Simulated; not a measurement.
Ni2.75+, configuration [Ar] 3d(up 3.75, down 3.5) (fractional occupations, a model configuration). Calculated with a radial shooting solver on a logarithmic mesh with Libxc functionals: scalar-relativistic Kohn-Sham, PBE, spin-polarised, spherical densities, finite nucleus; Fermi nuclear charge, rms radius 3.7757 fm.

Normalised radial functions P(r) = r R(r), r in bohr:

r	3s down	3d down
0.002888	0.0974	0.0000
0.003256	0.1083	0.0000
0.003672	0.1204	0.0000
0.00414	0.1336	0.0000
0.004668	0.1479	0.0000
0.005263	0.1634	0.0000
0.005934	0.1802	0.0000
0.00669	0.1981	0.0001
0.007543	0.2172	0.0001
0.008505	0.2373	0.0001
0.009589	0.2582	0.0002
0.01081	0.2797	0.0003
0.01219	0.3013	0.0004
0.01374	0.3227	0.0006
0.0155	0.3431	0.0008
0.01747	0.3617	0.0011
0.0197	0.3776	0.0015
0.02221	0.3896	0.0021
0.02504	0.3963	0.0030
0.02824	0.3962	0.0041
0.03184	0.3874	0.0057
0.0359	0.3682	0.0079
0.04047	0.3368	0.0108
0.04563	0.2914	0.0148
0.05145	0.2309	0.0202
0.05801	0.1545	0.0273
0.06541	0.0623	0.0367
0.07375	-0.0441	0.0491
0.08315	-0.1617	0.0652
0.09375	-0.2857	0.0858
0.1057	-0.4092	0.1119
0.1192	-0.5230	0.1444
0.1344	-0.6164	0.1845
0.1515	-0.6777	0.2329
0.1708	-0.6948	0.2903
0.1926	-0.6577	0.3568
0.2172	-0.5594	0.4320
0.2448	-0.3982	0.5147
0.2761	-0.1792	0.6027
0.3113	0.0851	0.6928
0.3509	0.3744	0.7812
0.3957	0.6635	0.8631
0.4461	0.9243	0.9335
0.503	1.1300	0.9869
0.5672	1.2597	1.0188
0.6395	1.3028	1.0259
0.721	1.2607	1.0076
0.8129	1.1464	0.9651
0.9166	0.9814	0.9015
1.033	0.7908	0.8210
1.165	0.5989	0.7284
1.314	0.4248	0.6287
1.481	0.2810	0.5268
1.67	0.1723	0.4273
1.883	0.0973	0.3341
2.123	0.0501	0.2506
2.394	0.0233	0.1792
2.699	0.0096	0.1212
3.043	0.0035	0.0768
3.431	0.0011	0.0451

3s down: eigenvalue -145.20 eV, 2 radial nodes at r = 0.0703, 0.300 bohr, <r> = 0.737 bohr, 90 % of the charge inside 1.10 bohr. 3d down: eigenvalue -41.976 eV, 0 radial nodes, <r> = 0.913 bohr, 90 % of the charge inside 1.55 bohr.

Run time: the run behind this took 0.19 s (wall time) on one thread (processor not recorded).
